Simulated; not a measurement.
Results of a calculation; reference values are marked as such.
Species: Pb+. Configuration: [Hg] 6p1. Code: a radial shooting solver on a logarithmic mesh with Libxc functionals. Model: Dirac Kohn-Sham, PBE, spin-unpolarised, spherical densities, finite nucleus; open shells are shared between the two j in proportion to 2j + 1; Fermi nuclear charge, rms radius 5.5012 fm.

Normalised radial functions P(r) = r R(r) (large component), r in bohr:

r,5d5/2,6s1/2,6p1/2
0.002269,0.0001,0.0570,0.0083
0.002663,0.0001,0.0622,0.0100
0.00315,0.0002,0.0676,0.0121
0.003697,0.0003,0.0725,0.0145
0.004373,0.0004,0.0769,0.0176
0.005132,0.0007,0.0802,0.0213
0.006071,0.0011,0.0820,0.0259
0.007124,0.0017,0.0817,0.0311
0.008427,0.0027,0.0784,0.0377
0.00989,0.0042,0.0717,0.0450
0.0117,0.0065,0.0602,0.0537
0.01373,0.0099,0.0445,0.0629
0.01624,0.0152,0.0225,0.0730
0.01906,0.0226,-0.0033,0.0825
0.02236,0.0332,-0.0327,0.0908
0.02646,0.0488,-0.0652,0.0968
0.03105,0.0692,-0.0942,0.0978
0.03673,0.0977,-0.1172,0.0917
0.0431,0.1323,-0.1262,0.0769
0.05098,0.1762,-0.1161,0.0500
0.05983,0.2231,-0.0838,0.0138
0.07077,0.2727,-0.0266,-0.0326
0.08305,0.3120,0.0433,-0.0788
0.09825,0.3328,0.1174,-0.1190
0.1153,0.3192,0.1676,-0.1372
0.1364,0.2562,0.1757,-0.1235
0.16,0.1435,0.1267,-0.0739
0.1893,-0.0235,0.0196,0.0102
0.2222,-0.2055,-0.1081,0.1013
0.2628,-0.3784,-0.2194,0.1762
0.3084,-0.4778,-0.2538,0.1967
0.3648,-0.4695,-0.1834,0.1452
0.4282,-0.3361,-0.0251,0.0322
0.5065,-0.0799,0.1807,-0.1195
0.5944,0.2294,0.3378,-0.2468
0.6975,0.5404,0.3891,-0.3106
0.8251,0.8027,0.2944,-0.2780
0.9682,0.9463,0.0790,-0.1513
1.145,0.9705,-0.2155,0.0526
1.344,0.8900,-0.4849,0.2696
1.59,0.7355,-0.6884,0.4732
1.866,0.5617,-0.7730,0.6100
2.207,0.3860,-0.7466,0.6751
2.59,0.2461,-0.6370,0.6608
3.064,0.1376,-0.4754,0.5794
3.596,0.0704,-0.3183,0.4622
4.253,0.0302,-0.1820,0.3269
4.991,0.0115,-0.0924,0.2098
5.905,0.0035,-0.0380,0.1147
6.929,0.0009,-0.0134,0.0552
8.197,0.0002,-0.0035,0.0212
9.619,0.0000,-0.0008,0.0070
11.38,0.0000,-0.0001,0.0017
13.35,0.0000,0.0000,0.0003
15.8,0.0000,0.0000,0.0000
18.54,0.0000,0.0000,0.0000

5d5/2: eigenvalue -27.775 eV, 2 radial nodes at r = 0.185, 0.529 bohr, <r> = 1.32 bohr, 90 % of the charge inside 2.01 bohr. 6s1/2: eigenvalue -19.181 eV, 5 radial nodes at r = 0.0187, 0.0754, 0.194, 0.437, 1.01 bohr, <r> = 2.25 bohr, 90 % of the charge inside 3.28 bohr. 6p1/2: eigenvalue -11.228 eV, 4 radial nodes at r = 0.0631, 0.186, 0.444, 1.10 bohr, <r> = 2.77 bohr, 90 % of the charge inside 4.13 bohr.

Time and hardware: the calculation behind this took 0.2 s on one thread (processor not recorded).
